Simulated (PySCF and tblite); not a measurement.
Results of a calculation; reference values are marked as such.
4 diastereomers of C7H10F6, numbered alike:

| isomer | SMILES | descriptors (one enantiomer) |
| --- | --- | --- |
| A | [CH3:1][C@H:2]([F:3])[C@H:4]([F:5])[C:6]([F:7])([F:8])[C@H:9]([F:10])[CH2:11][CH2:12][F:13] | 2S, 4S, 9R |
| B | [CH3:1][C@@H:2]([F:3])[C@H:4]([F:5])[C:6]([F:7])([F:8])[C@H:9]([F:10])[CH2:11][CH2:12][F:13] | 2R, 4S, 9R |
| C | [CH3:1][C@H:2]([F:3])[C@@H:4]([F:5])[C:6]([F:7])([F:8])[C@H:9]([F:10])[CH2:11][CH2:12][F:13] | 2S, 4R, 9R |
| D | [CH3:1][C@@H:2]([F:3])[C@@H:4]([F:5])[C:6]([F:7])([F:8])[C@H:9]([F:10])[CH2:11][CH2:12][F:13] | 2R, 4R, 9R |

Each isomer is a Boltzmann average at 298.15 K over at most 4 conformers: GFN2-xTB geometries, energies PBE0/def2-SVP (D3(BJ) added where defined), GFN2-xTB thermal terms. Programs: PySCF with density fitting and tblite.

Rank the isomers by free energy at 298.15 K.


```
isomer  ΔG (kcal/mol)  ΔE, lowest conformer  conformers  largest weight %  rms dipole (D)
     D            0.0                   0.0           4                72            1.75
     A            0.8                   0.7           4                70            1.65
     C            1.0                   0.8           4                77            2.50
     B            1.7                   1.6           4                51            1.44
```

ΔG is for one enantiomer.

If they could interconvert freely, what would the mixture hold (chiral isomers as racemates)?

D 66 %, A 17 %, C 13 %, B 4 %. A racemate gains RT ln 2.

The conformer set may be incomplete (the search or the number kept was capped).

The calculation behind this (23 atoms in its input) took 39 min (wall time) on one thread of AMD EPYC 7B13, with a peak memory of 1.3 GiB. The host was shared with other jobs, which can slow a run.
